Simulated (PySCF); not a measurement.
CH6BClO, neutral, multiplicity 1.

```xyz
10

B      0.9997     0.1429     0.3381
H      0.9247     0.5337     1.4982
H      2.0667     0.3076    -0.2359
Cl     0.2428    -1.5078     0.0816
C     -1.3150     1.3897    -0.0013
O      0.0231     1.1829    -0.5140
H     -1.2817     1.8470     1.0080
H     -1.7581     0.3802     0.0622
H     -1.8800     2.0181    -0.7150
H      0.5076     2.0305    -0.5756
```
Charge 0, spin multiplicity 1.

Coordinates come from a PBE-D3(BJ)/def2-SVP optimisation.

Level of theory: HF/pcSseg-1 (PySCF). Non-relativistic, no solvent.

**Question.** Give the absolute GIAO shielding of each atom: isotropic value and principal components (ppm). (An estimate is asked for; the answer gives what the named calculation found.)

**Answer.** 
| atom | σ(iso) | σ11 | σ22 | σ33 | span |
|---|---|---|---|---|---|
| B1 | 105.6 | 94.6 | 97.9 | 124.4 | 29.9 |
| H2 | 28.2 | 24.2 | 28.7 | 31.6 | 7.3 |
| H3 | 28.0 | 23.9 | 28.4 | 31.6 | 7.7 |
| Cl4 | 1007.5 | 843.1 | 1029.0 | 1150.4 | 307.3 |
| C5 | 137.0 | 104.9 | 121.6 | 184.6 | 79.7 |
| O6 | 307.5 | 254.2 | 280.1 | 388.1 | 134.0 |
| H7 | 28.1 | 24.5 | 25.7 | 34.1 | 9.6 |
| H8 | 26.8 | 21.5 | 28.1 | 30.8 | 9.3 |
| H9 | 27.9 | 23.7 | 25.6 | 34.4 | 10.7 |
| H10 | 28.9 | 18.3 | 24.8 | 43.6 | 25.4 |
